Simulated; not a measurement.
`C/N=C\[SiH3]` + H₂ → `C=NC` + SiH₄ at 400 K and 1 bar (hydrogenolysis of a C–Si bond).

Gas-phase electronic energies from the program, PBE0-D4/def2-TZVP geometries. CCSD(T)/CBS is the MP2 limit (def2-TZVPP, def2-QZVPP) plus CCSD(T) − MP2 in def2-TZVPP, frozen cores. This one scheme is used for every species.

```csv
species,CCSD(T)/CBS energy (Eh),H − E (kJ/mol),S (J/(mol·K))
`C/N=C\[SiH3]`,-424.05135,247.9,348.5
H₂,-1.17544,38.0,139.0
`C=NC`,-133.77870,198.2,278.7
SiH₄,-291.46306,96.9,218.6
```

H − E and S are ideal-gas, rigid-rotor, harmonic terms from PBE0-D4/def2-TZVP. For small species the MP2-based limit differs from directly extrapolated CCSD(T) by up to some mEh (0.8 for H₂); such offsets cancel only in part. 1 Eh = 2625.50 kJ/mol, R = 8.31446 J/(mol·K).

Q: By hand: ΔE, ΔH, ΔS and ΔG.

A: ΔE = (-133.77870) + (-291.46306) − (-424.05135) − (-1.17544) = -0.01497 Eh = -39.3 kJ/mol. Δ(H − E) = 198.2 + 96.9 − 247.9 − 38.0 = 9.2, so ΔH = -30.1 kJ/mol. ΔS = 278.7 + 218.6 − 348.5 − 139.0 = 9.8 J/(mol·K). ΔG = -30.1 − 400 × (9.8)/1000 = -34.0 kJ/mol.

Q: By hand: the equilibrium constant, and the temperature at which ΔG would vanish if ΔH and ΔS stayed fixed.

A: log₁₀ K = −ΔG/(RT ln 10) = 4.4. ΔH and −TΔS have one sign here, so there is no such temperature.

The number of gas molecules stays the same, so ΔS is small and ΔH decides. A doubt of 5 kJ/mol in ΔE shifts log₁₀ K by 0.7 here. These are equilibria of isolated gas molecules and say nothing of rates. Largest T1 diagnostic: 0.012 (customary marks: 0.02 for closed shells, 0.045 for open ones).

Wall times of runs on species here (2 to 11 atoms): PBE0-D4/def2-TZVPP single point (4 runs), 0.05 to 3.8 s each; CCSD(T)/def2-TZVPP single point (4 runs), 0.1 s to 8.3 min each; PBE0-D4/def2-TZVP relaxation (4 runs), 0.15 to 24 s each; PBE0-D4/def2-TZVP vibrational analysis (4 runs), 0.15 s to 3.1 min each. They ran on 2 threads of Arm Neoverse V1 (where recorded). Some hosts were shared, and the program was a development build.
